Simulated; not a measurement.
Reactions of CH8AlFSi2, SMILES `F[CH]([SiH3])[AlH][SiH3]`.

Program: an electronic-structure code. Geometries: PBE0-D4/def2-TZVP. ΔE: electronic, gas phase. CCSD(T)/CBS adds triple-zeta CCSD(T) − MP2 to the extrapolated MP2 energy (def2 sets, frozen cores). This one scheme is used for every species. Double bonds are as drawn, so ΔE can hold a change between cis and trans. Functionals use def2-TZVPP. def2 core potentials past Kr. For Ge, Se, Sn outer-core shells are correlated without core-valence functions, which leaves a few kJ/mol of doubt a bond. Scalar relativity is left out up to krypton. Each species was taken in one conformer, which may not be the lowest. Close contacts that the SMILES don't draw, and that count in the energies: Al···F 1.99 Å in `F[CH](F)[AlH][SiH3]`.

```json
{"reaction": "`F[CH]([SiH3])[AlH][SiH3]` + `BS` → `BSC(F)[SiH3]` + `[AlH2][SiH3]`", "HF/CBS(def2) (kJ/mol)": "32", "r2SCAN-D4 (kJ/mol)": "37", "PBE-D4 (kJ/mol)": "36", "MP2/CBS(def2) (kJ/mol)": "33"}
{"reaction": "`F[CH]([SiH3])[AlH][SiH3]` + `C[SiH](N)O` → `C[SiH](N)O[SiH3]` + `F[CH]([AlH2])[SiH3]`", "HF/CBS(def2) (kJ/mol)": "-130", "r2SCAN-D4 (kJ/mol)": "-91", "PBE-D4 (kJ/mol)": "-71", "MP2/CBS(def2) (kJ/mol)": "-107"}
{"reaction": "`F[CH]([SiH3])[AlH][SiH3]` + H₂Se → `[SiH3][SeH]` + `F[CH]([AlH2])[SiH3]`", "HF/CBS(def2) (kJ/mol)": "-65", "r2SCAN-D4 (kJ/mol)": "-47", "PBE-D4 (kJ/mol)": "-37", "MP2/CBS(def2) (kJ/mol)": "-63"}
{"reaction": "`F[CH]([SiH3])[AlH][SiH3]` + `[F][SnH]([F])[F]` → `[F][SnH]([F])[SiH3]` + `F[CH](F)[AlH][SiH3]`", "HF/CBS(def2) (kJ/mol)": "74", "r2SCAN-D4 (kJ/mol)": "58", "PBE-D4 (kJ/mol)": "52", "MP2/CBS(def2) (kJ/mol)": "79"}
{"reaction": "`F[CH]([SiH3])[AlH][SiH3]` + `[OH][GeH]([F])[SH]` → `[OH][GeH]([F])[S][SiH3]` + `F[CH]([AlH2])[SiH3]`", "HF/CBS(def2) (kJ/mol)": "-61", "r2SCAN-D4 (kJ/mol)": "-49", "PBE-D4 (kJ/mol)": "-39", "MP2/CBS(def2) (kJ/mol)": "-66"}
{"reaction": "`F[CH]([SiH3])[AlH][SiH3]` + `C[CH2][AlH2]` → `C[CH]([AlH2])[AlH][SiH3]` + `FC[SiH3]`", "HF/CBS(def2) (kJ/mol)": "-21", "r2SCAN-D4 (kJ/mol)": "-22", "PBE-D4 (kJ/mol)": "-19", "MP2/CBS(def2) (kJ/mol)": "-27"}
{"reaction": "`F[CH]([SiH3])[AlH][SiH3]` + `B/C=C/B` → `B/C=[CH]/[AlH][SiH3]` + `BC(F)[SiH3]`", "HF/CBS(def2) (kJ/mol)": "-12", "r2SCAN-D4 (kJ/mol)": "-19", "PBE-D4 (kJ/mol)": "-18", "MP2/CBS(def2) (kJ/mol)": "-17"}
{"reaction": "`F[CH]([SiH3])[AlH][SiH3]` + `O/C=C/[SiH3]` → `O/C([SiH3])=C/[SiH3]` + `F[CH2][AlH][SiH3]`", "HF/CBS(def2) (kJ/mol)": "10", "r2SCAN-D4 (kJ/mol)": "13", "PBE-D4 (kJ/mol)": "12", "MP2/CBS(def2) (kJ/mol)": "8"}
{"reaction": "`F[CH]([SiH3])[AlH][SiH3]` + H₂O → `O[SiH3]` + `F[CH2][AlH][SiH3]`", "HF/CBS(def2) (kJ/mol)": "-122", "r2SCAN-D4 (kJ/mol)": "-89", "PBE-D4 (kJ/mol)": "-76", "MP2/CBS(def2) (kJ/mol)": "-91"}
{"reaction": "`F[CH]([SiH3])[AlH][SiH3]` + `O[Si]S` → `[SiH3]O[Si]S` + `F[CH2][AlH][SiH3]`", "HF/CBS(def2) (kJ/mol)": "-139", "r2SCAN-D4 (kJ/mol)": "-102", "PBE-D4 (kJ/mol)": "-89", "MP2/CBS(def2) (kJ/mol)": "-111"}
```

Give the CCSD(T)/CBS values in the same order. (Estimate.)

The calculation gave: 36, -97, -52, 71, -54, -23, -16, 9, -89, -108 kJ/mol.

Largest T1 diagnostic: 0.015, for `[F][SnH]([F])[F]`.

Wall times of runs on species here (3 to 15 atoms): PBE0-D4/def2-TZVPP single point (27 runs), 0.2 to 7.5 s each on 2 to 4 threads, plus one NVIDIA H100 GPU for one of the runs; PBE-D4/def2-TZVPP single point (27 runs), 0.25 to 6.5 s each on 2 to 4 threads, plus one NVIDIA H100 GPU for one of the runs; r2SCAN-D4/def2-TZVPP single point (27 runs), 0.45 to 11 s each on 2 to 4 threads, plus one NVIDIA H100 GPU for one of the runs; PBE0-D4/def2-TZVP relaxation (27 runs), 0.8 s to 2.2 min each on 2 to 4 threads, plus one NVIDIA H100 GPU for one of the runs; CCSD(T)/def2-TZVPP single point (27 runs), 0.3 s to 23 min each on 2 to 4 threads, plus one NVIDIA H100 GPU for 2 of the runs; PBE0-D4/def2-TZVP vibrational analysis (21 runs), 0.8 s to 3 min each on 2 to 4 threads. They ran on various AMD EPYC, Arm Neoverse and Intel Xeon processors (where recorded). Some hosts and some GPUs were shared with other jobs. The program was a development build.
